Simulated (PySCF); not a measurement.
Isomers of C8H11FSi, one GFN2-xTB conformer each. Single-point energies are computed at PBE0/pcSseg-1 (PySCF, gas phase, no added dispersion term), electronic only.

Question: Rank them by PBE0/pcSseg-1 energy, lowest first (kJ/mol).
A. `CC#C[C@@H]1[SiH2]/C(=C/C)[C@@H]1F`
B. `[CH:1]#[C:2][Si@:3]([F:4])([C:5]#[C:6][CH3:7])[CH:8]([CH3:9])[CH3:10]` with C2–Si3–C8–C9 62°
C. `[CH2:1]=[CH:2][C@@H:3]1[CH:4]=[C:5]([SiH2:6][F:7])[CH:8]=[CH:9][CH2:10]1` with C1–C2–C3–C4 -118°, C4–C5–Si6–F7 -1°, C2–C3–C4–C5 -156°, C4–C5–C8–C9 16°, C8–C9–C10–C3 -32°, C2–C3–C10–C9 169°
D. `[CH:1]#[C:2][Si@@H:3]1[CH2:4][C@@H:5]([CH:6]2[CH2:7][CH2:8]2)[C@@H:9]1[F:10]` with C4–C5–C6–C7 -155°

Answer: C (0.0), B (83.2), A (281.3), D (305.9).

As drawn, the lowest has an Si–F bond and a C=C bond outside aromatic rings, which the highest lacks; the highest has a three-membered ring, a four-membered ring and a C≡C bond, which the lowest lacks. GFN2-xTB itself gives, in the same order: 0.0, 212.3, 272.4, 323.6. Both levels put the same isomer lowest; measured from each level's own lowest isomer, the values differ by up to 129.1 kJ/mol (C#C[Si@](F)(C#CC)C(C)C: 212.3 against 83.2).

Q: Which frontier levels, dipoles and rotational constants go with these structures?

A: 
```
                           SMILES  HOMO (eV, PBE0/pcSseg-1)  LUMO (eV)  dipole (D)       A, B, C (MHz)
      C=C[C@@H]1C=C([SiH2]F)C=CC1                     -6.56      -1.18        2.16  1764, 691.7, 514.9
           C#C[Si@](F)(C#CC)C(C)C                     -7.88      -0.60        2.71  1092, 804.5, 642.2
CC#C[C@@H]1[SiH2]/C(=C/C)[C@@H]1F                     -6.66      -0.71        1.51  1782, 689.5, 565.0
C#C[Si@@H]1C[C@@H](C2CC2)[C@@H]1F                     -7.45      -0.50        1.58  2683, 606.9, 543.2
```

Q: As an exercise, what shares would exp(−E/RT) give at 2000 K from these electronic energies alone (no entropy, no degeneracies)?

A: RT = 16.629 kJ/mol: C=C[C@@H]1C=C([SiH2]F)C=CC1 99.3 %, C#C[Si@](F)(C#CC)C(C)C 0.7 %, CC#C[C@@H]1[SiH2]/C(=C/C)[C@@H]1F under 0.1 %, C#C[Si@@H]1C[C@@H](C2CC2)[C@@H]1F under 0.1 %.

Cost: 4 timed runs behind this (PBE0/pcSseg-1 NMR shielding; inputs of 21 atoms) needed 40 s to 1.9 min of wall time each, on one thread of various Arm Neoverse processors. The hosts were shared with other jobs.
